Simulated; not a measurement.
Ideal-gas functions of BH5OSi2 (`[SiH3][SiH]1BO1`) at 500 K and 1 bar, from a frequency run at PBE0-D4/def2-TZVP.

Molar mass 88.02 g/mol, point group C1 (symmetry number 1), electronic degeneracy 1, moments of inertia 41.022, 212.396, 222.26 u Å². Harmonic wavenumbers (cm⁻¹, unscaled): 85, 141, 175, 403, 493, 511, 559, 620, 730, 741, 784, 875, 930, 936, 973, 1342, 2208, 2218, 2225, 2236, 2688.

Use S(trans) = R[1.5 ln M + 2.5 ln T − 1.1517]; rotational temperatures θ = 24.2544 K / I; S(rot) = R[ln(√π/σ · √(T³/θAθBθC)) + 1.5]; for each mode x = 1.438777 ν̃/T, S = R[x/(eˣ − 1) − ln(1 − e⁻ˣ)] and H = RT x/(eˣ − 1); 1 cm⁻¹ = 0.0119627 kJ/mol; R = 8.31446 J/(mol·K).

Q: By hand: the entropy, in J/(mol·K).

A: Translation 175.4. Rotation: θ = 0.5913, 0.1142, 0.1091 K, giving 115.2. Vibration, mode by mode: 20.04, 15.87, 14.11, 7.53, 6.07, 5.82, 5.20, 4.52, 3.52, 3.43, 3.12, 2.54, 2.24, 2.21, 2.03, 0.87, 0.11, 0.10, 0.10, 0.10, 0.03, in all 99.6. Electronic 0.0. Sum 390.2 J/(mol·K).

Q: By hand: H − E and G − E in kJ/mol, counted from the electronic energy.

A: Zero-point energy ½ × 21873 × 0.0119627 = 130.8; thermal vibration 26.7; translation, rotation and pV give 4 RT = 16.6. H − E = 174.1 kJ/mol, and G − E = 174.1 − 500 × 390.2/1000 = -21.0 kJ/mol.

Vibration gives 26 % of the entropy, 35.9 J/(mol·K) of it from the modes under 150 cm⁻¹: soft modes count most, and the harmonic formula is weakest for them. The sum counts one conformer and one mirror image; others add a mixing term.

Wall-clock times of runs on this molecule (9 atoms): PBE0-D4/def2-TZVP relaxation, 38 s; PBE0-D4/def2-TZVP vibrational analysis, 1.8 min. They ran on 2 threads of Arm Neoverse V2. The hosts were shared, so the times are rough. The program was a development build.
